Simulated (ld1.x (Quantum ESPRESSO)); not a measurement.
BLYP RRKJ dataset for actinium (Ac), scalar-relativistic all-electron reference.

ld1.x (Quantum ESPRESSO) 7.5 input, shortened:

```
&input
   title='Ac', zed=89., rel=1, dft='BLYP', iswitch=3,
   config='[Rn] 5f0 6d1 7s0.5 7p0'
 /
 &inputp
   pseudotype=2, tm=.false., rho0=0.005, lloc=-1, rcloc=1.60,
   nlcc=.false.
 /
4
7S  1  0   0.50   0.00  3.30  3.30  0.0
7P  2  1   0.00   0.00  3.65  3.65  0.0
6D  3  2   1.00   0.00  2.70  2.70  0.0
5F  4  3   0.00   0.00  2.10  2.10  0.0
 &test
   configts(1)='5f0 6d1 7s0.5 7p0'
 /
```

All-electron outer shells of the reference configuration (BLYP, scalar-relativistic, ld1.x):

| shell | level (eV) | outermost node (bohr) | outermost maximum (bohr) |
| --- | --- | --- | --- |
| 6s | -49.46 | 0.83 | 1.45 |
| 6p | -28.87 | 0.95 | 1.75 |
| 7s | -11.27 | 1.89 | 3.53 |
| 6d | -10.23 | 1.17 | 2.55 |
| 5f | -8.58 | 0.47 | 1.25 |
| 7p | -7.36 | 2.34 | 4.53 |

Task: Does the generator finish with these settings?

Result: No. ld1.x (Quantum ESPRESSO) 7.5 stopped with "compute_chi: n is too large": the Bessel-function wave could not be built (negative determinant in compute_phi), and the routine for χ then failed on it.

Time and hardware: the run behind this lasted 0.14 s of wall time on one thread (processor not recorded).
